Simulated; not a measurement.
Reactions of C$_{3}$H$_{10}$B$_{2}$, SMILES `CBCBC`.

Program: an electronic-structure code. Geometries: PBE0-D4/def2-TZVP. ΔE: electronic, gas phase. CBS: MP2 limit from def2 TZ/QZ plus the TZ coupled-cluster correction, frozen cores. This one scheme is used for every species. DFT in def2-TZVPP. B3LYP here is the variant with VWN-RPA as its local correlation; programs differ in this. For Se outer-core shells are correlated without core-valence functions, which leaves a few kJ/mol of doubt a bond. Scalar relativity is left out up to krypton. One conformer a species, not always the lowest. Close contacts that the SMILES don't draw, and that count in the energies: H···Al 1.95 Å in `CB[NH][AlH2]`.

```tsv
reaction	CCSD(T)/CBS(def2) (kcal/mol)
`CBCBC` + `BS` → `BSBC` + `CBC`	-12.0
`CBCBC` + `C[SeH]` → `CB[Se]C` + `CBC`	-18.7
`CBCBC` + `C#CCCC` → `CC#CCCC` + `BCBC`	8.1
`CBCBC` + H₂S → `CBS` + `CBC`	?
`CBCBC` + `CBO` → `CBCBO` + `CBC`	1.4
`CBCBC` + H–F → `CBCF` + `BC`	30.6
`CBCBC` → `BCBCC`	14.6
`CBCBC` + H₂ → `CBC` + `BC`	?
`CBCBC` + `C=CC(=O)O` → `C=CC(=O)OC` + `BCBC`	?
`CBCBC` + `[NH2][AlH2]` → `CB[NH][AlH2]` + `CBC`	-23.3
```

Question: Fill in the missing values. (Estimate.)

Answer: Computed: `CBCBC` + H₂S → `CBS` + `CBC`: -18.2 kcal/mol; `CBCBC` + H₂ → `CBC` + `BC`: +1.2 kcal/mol; `CBCBC` + `C=CC(=O)O` → `C=CC(=O)OC` + `BCBC`: +22.2 kcal/mol.

Largest T1 diagnostic: 0.015, for `C=CC(=O)O`.

Wall times of runs on species here: PBE0-D4/def2-TZVP vibrational analysis (20 runs), 0.15 s to 3.3 min each. They ran on 2 to 4 threads of various AMD EPYC, Arm Neoverse and Intel Xeon processors (where recorded), plus one NVIDIA H100 GPU for one of the runs. Some shared hosts and GPUs; development build.
